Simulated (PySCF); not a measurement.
Averaged over atoms made equivalent by symmetry, fast rotation or ring inversion, relativity neglected, no solvent model, one computed conformer. NMR shieldings at PBE0/pcSseg-1/GIAO; GFN2-xTB geometry; PySCF 2.14.0 with density-fitted response routines.

References, each an isolated molecule treated in the same way: $^{1}$H (31.72 ppm) and $^{13}$C (186.93 ppm) against TMS. Acid and N–H amide carbonyl carbons lie up to 10 ppm further downfield in solution (hydrogen bonding). Shifts are as computed. Against solution values, carbons near 30 ppm lie about +3 ppm off and those near 130 ppm about +5 ppm; carbons on Cl a further +6 ppm. Of 1309 compounds with measured shifts, 239 miss one by over three times the rms of a fit or turn the order of signals round; such compounds aren't used in these exercises. Carbons bonded to Cl come out too deshielded. OH and NH positions are gas-phase values without hydrogen bonding to other molecules.

Task: Order these molecules by the shift of their most deshielded carbon, lowest δ first.
A. C[SiH2]NC(=O)C/C=C\[SiH3]
B. C=C[Si@H]1[Si@@H](Cl)[Si@H](C)[Si@@H]1Cl
C. C#C[SiH2]O[Si](C)(C)NC
D. C=C([SiH2]N)C(=O)CC[SiH3]

Result: C (102.6 ppm, terminal alkyne carbon), B (143.9 ppm, terminal =CH2 carbon), A (177.9 ppm, amide carbonyl carbon), D (217.5 ppm, ketone carbonyl carbon).

Task: Order these molecules by the shift of their most deshielded carbon-bound hydrogen, lowest δ first.
A. [SiH3]O[SiH2][C@H]1C[C@@H](Cl)C1
B. C#C[SiH2]O[Si](C)(C)NC
C. C=C[Si@H]1[Si@@H](Cl)[Si@H](C)[Si@@H]1Cl
D. C[SiH2]NC(=O)C/C=C\[SiH3]

Result: B (2.66 ppm, hydrogen on a methyl carbon bonded to N), A (4.53 ppm, hydrogen on an sp3 CH bonded to Cl), C (6.50 ppm, hydrogen on a terminal =CH2 carbon), D (7.18 ppm, hydrogen on an alkene CH).

Task: How many $^{13}$C and $^{1}$H signals does each give (equivalence by symmetry and fast rotation, but not about amide C–N or C=N bonds)? `C#C[SiH2]O[Si](C)(C)NC`, `C=C[Si@H]1[Si@@H](Cl)[Si@H](C)[Si@@H]1Cl`, `C[SiH2]NC(=O)C/C=C\[SiH3]`, `C=C([SiH2]N)C(=O)CC[SiH3]`, `[SiH3]O[SiH2][C@H]1C[C@@H](Cl)C1`

Result: C#C[SiH2]O[Si](C)(C)NC: 4 C, 5 H; C=C[Si@H]1[Si@@H](Cl)[Si@H](C)[Si@@H]1Cl: 3 C, 8 H; C[SiH2]NC(=O)C/C=C\[SiH3]: 5 C, 7 H; C=C([SiH2]N)C(=O)CC[SiH3]: 5 C, 7 H; [SiH3]O[SiH2][C@H]1C[C@@H](Cl)C1: 3 C, 6 H.

Cost: 5 timed runs behind this (PBE0/pcSseg-1 NMR shielding; inputs of 19 to 22 atoms) needed 59 s to 2.3 min of wall time each (median 79 s), on one thread of Arm Neoverse N1 or Arm Neoverse V1. The hosts were shared with other jobs.
